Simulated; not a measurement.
Reactions of C₂H₅FO₂Si (`O=C[SiH](O)CF`).

Gas-phase electronic energies from the program, PBE0-D4/def2-TZVP geometries. CCSD(T)/CBS adds triple-zeta CCSD(T) − MP2 to the extrapolated MP2 energy (def2 sets, frozen cores). This one scheme is used for every species, atoms too. Functionals use def2-TZVPP. No spin–orbit coupling; open shells (•) take unrestricted orbitals. Spin–orbit coupling would lower the free atoms: a little for C, F, O, Si. One conformer a species, not always the lowest.

```csv
reaction,ωB97M-V (kcal/mol),ωB97X-V (kcal/mol),CCSD(T)/CBS(def2) (kcal/mol)
`O=C[SiH](O)CF` + H₂S → `O=C[SiH](O)S` + `CF`,-19.8,-19.7,-20.6
`O=C[SiH](O)CF` + H₂O → `O=C[SiH](O)CO` + H–F,-0.6,-0.3,-1.3
`O=C[SiH](O)CF` + H₂O → `O[SiH](O)CF` + `C=O`,-29.2,-29.1,-28.8
`O=C[SiH](O)CF` + HCl → `O=C[SiH](O)Cl` + `CF`,-29.3,-29.2,-29.7
`O=C[SiH](O)CF` + CH₄ → `C[SiH](O)CF` + `C=O`,-2.7,-2.6,-2.9
`O=C[SiH](O)CF` → `CC(=O)O[SiH2]F`,-68.6,-68.8,-68.9
`O=C[SiH](O)CF` + `[AlH3]` → `O[SiH]([AlH2])CF` + `C=O`,3.1,1.7,1.1
`O=C[SiH](O)CF` + H₂ → `C[SiH](O)C=O` + H–F,-32.0,-31.0,-34.4
`O=C[SiH](O)CF` → 2 C• + F• + 5 H• + 2 O• + Si•,1027.9,1027.6,1026.0
`O=C[SiH](O)CF` + CH₃OH → `O=C[SiH](O)CO` + `CF`,-2.1,-2.0,-2.0
```

Largest T1 diagnostic: 0.015, for `C=O`.

Wall-clock times of runs on species here (2 to 12 atoms): B97M-V/def2-TZVPP single point (14 runs), 0.15 to 17 s each; CCSD(T)/def2-TZVPP single point (19 runs), 0.1 s to 7.8 min each. They ran on 2 to 4 threads of various Arm Neoverse and Intel Xeon processors (where recorded). Some hosts were shared, and the program was a development build.
